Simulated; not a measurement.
A set of 12 reactions (atomization), with CCSD(T)/CBS values in kJ/mol:

```csv
reaction,ΔE
`FCOB[SiH3]` → B• + C• + F• + 6 H• + O• + Si•,3912.8
`CO[Si](C)(OC)O[SiH3]` → 3 C• + 12 H• + 3 O• + 2 Si•,7792.9
`F[SiH2][Al]1[O][GaH]1` → Al• + F• + Ga• + 3 H• + O• + Si•,2472.3
`[CH3][GeH]([F])[Cl]` → C• + Cl• + F• + Ge• + 4 H•,2745.3
`C=[N][SbH][OH]` → C• + 4 H• + N• + O• + Sb•,2690.6
`[SiH3][SiH](Br)Br` → 2 Br• + 4 H• + 2 Si•,2275.3
`C[C@@H]1C[Si@@H]1F` → 3 C• + F• + 7 H• + Si•,4669.6
`OI` → H• + I• + O•,692.9
`BC([SiH3])S[SiH3]` → B• + C• + 9 H• + S• + 2 Si•,4522.9
`CB(S)C[SiH3]` → B• + 2 C• + 9 H• + S• + Si•,5017.0
`C=C(O)SC` → 3 C• + 6 H• + O• + S•,4270.5
`C=C([SeH])B[SiH3]` → B• + 2 C• + 7 H• + Se• + Si•,4128.5
```

Isolated molecules relaxed with PBE0-D4/def2-TZVP; ΔE leaves out vibrations. CCSD(T)/CBS is the MP2 limit (def2-TZVPP, def2-QZVPP) plus CCSD(T) − MP2 in def2-TZVPP, frozen cores. This one scheme is used for every species, atoms too. DFT in def2-TZVPP. B3LYP here is the variant with VWN-RPA as its local correlation; programs differ in this. Open shells (•) are unrestricted, without spin–orbit coupling. Spin–orbit coupling would lower the free atoms: a little for Al, B, C, Cl, F, O, S, Si; clearly for Br, Ga, Ge, Se; strongly for I. Elements past krypton have def2 core potentials. For Br, Ga, Ge, I, Sb, Se outer-core shells are correlated without core-valence functions, so the limit isn't a true one: a few kJ/mol of doubt a bond, and 10 to 20 or more in all where bonds break to atoms. Scalar relativity is left out up to krypton. Each species was taken in one conformer, which may not be the lowest.

Q: Give the mean, mean absolute and largest difference (level minus CCSD(T)/CBS, kJ/mol) for: PBE-D4, r2SCAN-D4, PBE0-D4, B3LYP-D4, ωB97M-V, PBE, r2SCAN, B3LYP, MP2/def2-TZVPP, SCS-MP2/def2-TZVPP, CCSD(T)/def2-TZVPP, MP2/def2-QZVPP, HF/CBS(def2), CCSD/CBS(def2). (Best estimate.)

A: Computed: 
| level | mean | mean absolute | largest |
| --- | --- | --- | --- |
| PBE-D4 | 46.9 | 52.3 | 134.3 |
| r2SCAN-D4 | 7.6 | 17.4 | 34.9 |
| PBE0-D4 | -13.3 | 28.9 | -63.7 |
| B3LYP-D4 | -11.0 | 20.6 | -54.2 |
| ωB97M-V | 0.6 | 18.4 | -33.0 |
| PBE | 22.4 | 40.5 | 112.0 |
| r2SCAN | 1.5 | 15.7 | 26.5 |
| B3LYP | -50.6 | 50.6 | -107.1 |
| MP2/def2-TZVPP | -49.8 | 49.8 | -99.6 |
| SCS-MP2/def2-TZVPP | -62.2 | 62.2 | -105.8 |
| CCSD(T)/def2-TZVPP | -100.7 | 100.7 | -199.1 |
| MP2/def2-QZVPP | 10.2 | 22.6 | 43.6 |
| HF/CBS(def2) | -1008.9 | 1008.9 | -1999.2 |
| CCSD/CBS(def2) | -55.7 | 55.7 | -95.3 |

The largest T1 diagnostic in the set is 0.018, for Al• (customary mark 0.045).

CCSD(T)/CBS is a level of theory with its own doubt, and the functionals carry their triple-zeta basis error, so these figures describe this set and don't rank the functionals.

Wall times of runs on species here (3 to 20 atoms): PBE-D4/def2-TZVPP single point (12 runs), 0.5 to 4.8 s each on 2 to 4 threads, plus one NVIDIA H100 GPU for one of the runs; B3LYP-D4/def2-TZVPP single point (12 runs), 0.6 to 10 s each on 2 to 4 threads, plus one NVIDIA H100 GPU for one of the runs; B97M-V/def2-TZVPP single point (9 runs), 1.4 to 15 s each on 2 to 4 threads, plus one NVIDIA H100 GPU for one of the runs; CCSD(T)/def2-QZVPP single point, 11 s on 4 threads; PBE0-D4/def2-TZVP relaxation (12 runs), 2.6 s to 4.3 min each on 2 to 4 threads, plus one NVIDIA H100 GPU for one of the runs; PBE0-D4/def2-TZVP vibrational analysis (8 runs), 5 s to 4.6 min each on 2 to 4 threads. They ran on various AMD EPYC, Arm Neoverse and Intel Xeon processors (where recorded). Some hosts and some GPUs were shared, so the times are rough. The program was a development build.
